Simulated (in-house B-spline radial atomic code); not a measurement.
Checks on a self-consistent run for the curium ion Cm⁶⁺, [Ar] 3d10 4s1 4p6 4d10 4f14 5s2 (5p1/2)2 (5p3/2)3 5d10 5f6 6s2 6p6. All numbers are computed (Dirac-Hartree-Fock, average of the jj configuration; Fermi nucleus of rms radius 5.81532 fm) with a B-spline radial code for spherical atoms, not measured.

| orbital | q | ε (Eh) | <1/r> | <r²> | small-component weight |
| --- | --- | --- | --- | --- | --- |
| 1s1/2 | 2 | -4753.34399 | 132.365 | 0.000231805 | 0.14069 |
| 2s1/2 | 2 | -913.54780 | 33.8037 | 0.00338757 | 0.033464 |
| 2p1/2 | 2 | -881.59651 | 33.7515 | 0.00231509 | 0.033629 |
| 2p3/2 | 4 | -707.16614 | 23.9361 | 0.00347176 | 0.027932 |
| 3s1/2 | 2 | -240.36136 | 12.2406 | 0.0219393 | 0.011562 |
| 3p1/2 | 2 | -225.86623 | 12.1542 | 0.0196158 | 0.011539 |
| 3p3/2 | 4 | -184.80251 | 9.56272 | 0.0256334 | 0.0098813 |
| 3d3/2 | 4 | -162.10218 | 9.44595 | 0.0191807 | 0.0097366 |
| 3d5/2 | 6 | -154.03100 | 8.94556 | 0.0207714 | 0.0093289 |
| 4s1/2 | 1 | -67.71927 | 5.2476 | 0.10091 | 0.0042556 |
| 4p1/2 | 2 | -60.68302 | 5.1532 | 0.0993522 | 0.004179 |
| 4p3/2 | 4 | -49.52793 | 4.28032 | 0.124988 | 0.0035677 |
| 4d3/2 | 4 | -39.06978 | 4.11171 | 0.122254 | 0.0033637 |
| 4d5/2 | 6 | -37.02068 | 3.93665 | 0.130081 | 0.0032138 |
| 4f5/2 | 6 | -23.07852 | 3.68095 | 0.119701 | 0.0028569 |
| 4f7/2 | 8 | -22.52609 | 3.61603 | 0.123308 | 0.0027958 |
| 5s1/2 | 2 | -18.37811 | 2.38542 | 0.414829 | 0.001458 |
| 5p1/2 | 2 | -15.67202 | 2.263 | 0.444749 | 0.0013406 |
| 5p3/2 | 3 | -12.83551 | 1.93751 | 0.560937 | 0.0011238 |
| 5d3/2 | 4 | -8.55656 | 1.73727 | 0.668536 | 0.00093499 |
| 5d5/2 | 6 | -8.05655 | 1.66695 | 0.714281 | 0.0008806 |
| 5f5/2 | 2.5714 | -3.50501 | 1.28207 | 1.18166 | 0.00055218 |
| 5f7/2 | 3.4286 | -3.42311 | 1.25507 | 1.2283 | 0.00053243 |
| 6s1/2 | 2 | -5.18875 | 1.04922 | 1.83302 | 0.00039515 |
| 6p1/2 | 2 | -4.18582 | 0.968907 | 2.11587 | 0.00034581 |
| 6p3/2 | 4 | -3.56576 | 0.849614 | 2.6594 | 0.00028984 |

Electron-electron repulsion V_ee = 10748.6572 hartree.

Q: What total energy follows from the eigenvalues?

A: The eigenvalues count the repulsion twice, so E = Σqε - V_ee = -20497.115 - 10748.657 = -31245.772 hartree; the run printed -31245.772.

Q: Does the Dirac virial theorem hold?

A: For a point nucleus E = -2c²Σq·w, with w the small-component weight. Here Σq·w = 0.83094 and c = 137.0360, so the ratio E/(-2c²Σq·w) is 1.001202; the finite nucleus accounts for the departure from 1.

Q: What diamagnetic shielding (Lamb formula) and susceptibility (Langevin formula) do the radii give?

A: σ = (α²/3)Σq<1/r> = 844.933/(3·137.036²) = 14998 ppm, and χ = -0.79199×10⁻⁶·Σq<r²> = -31.94×10⁻⁶ cm³/mol with Σq<r²> = 40.334 bohr². Both are non-relativistic formulas without the paramagnetism of open shells; for so heavy an element the full relativistic shielding is larger by tens of per cent and can be twice as large.

The run behind this took 2.6 s (wall time) on one thread (processor not recorded).
